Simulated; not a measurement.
CH11N3Si2, SMILES NC[Si@H](N)[SiH2]N.

The structure is a stationary point at ωB97X-D3(BJ)/def2-SVP. The structure was generated by enumeration; whether it is a known compound was not checked. Other conformers were not sampled.

Two levels are set side by side: PBE/def2-SVPD and CAM-B3LYP/def2-SVPD. Energy differences of separate SCF runs at the same geometry; the states with an electron removed or added have multiplicity 2 and 2. Differences are taken from unrounded values.

```tsv
quantity	CAM-B3LYP	PBE	PBE minus CAM-B3LYP
vertical ionisation energy (eV)	8.81	7.91	-0.89
vertical singlet–triplet gap (eV)	5.61	4.47	-1.14
```
